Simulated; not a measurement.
A made-up structure of CH4BNSi, closed shell:

| atom | x (Å) | y (Å) | z (Å) |
| --- | --- | --- | --- |
| Si1 | -0.5972 | 1.0713 | -0.5536 |
| C2 | 0.3208 | -0.3712 | 0.2036 |
| N3 | 1.5894 | -0.6146 | 0.4511 |
| B4 | 0.6736 | -1.6378 | 0.8203 |
| H5 | 2.5586 | -0.3526 | 0.6311 |
| H6 | -1.5570 | 1.5640 | 0.4646 |
| H7 | 0.3431 | 2.1455 | -0.9543 |
| H8 | 0.5645 | -2.7103 | 1.2985 |

It is relaxed with PBE-D4/def2-SVP and then PBE0-D4/def2-TZVP. Atoms count as bonded within 1.22 times the sum of their covalent radii (H–H: 0.88 Å). The end point is not checked to be a true minimum.

Question: Does its bonding change? (Judge from chemistry; the calculation decides.)

Answer: By the calculation: No: no bond forms or breaks.

Where it ends: The first stage lowers the energy by 0.83 eV in 8 steps. It ends as CH₄BNSi ([SiH2][C]1[BH][NH]1):
Si1  (-0.443, 1.099, -0.422)
C2  (0.431, -0.180, 0.360)
N3  (1.691, -0.783, 0.450)
B4  (0.674, -1.565, 0.919)
H5  (2.633, -0.512, 0.224)
H6  (-1.802, 1.294, 0.128)
H7  (0.308, 2.347, -0.701)
H8  (0.406, -2.606, 1.403)
(Å)

Labels in which every atom is bracketed show which atoms are joined, not bond orders.

For scale, one of the runs: PBE0-D4/def2-TZVP relaxation, 154 basis functions, launched by `dft run in.yaml --threads 2 --pin off --events-out ev --progress --plain --max-ram 4352MiB`. The run took about 33 s on 2 CPU threads of an Arm Neoverse V2 (shared host).
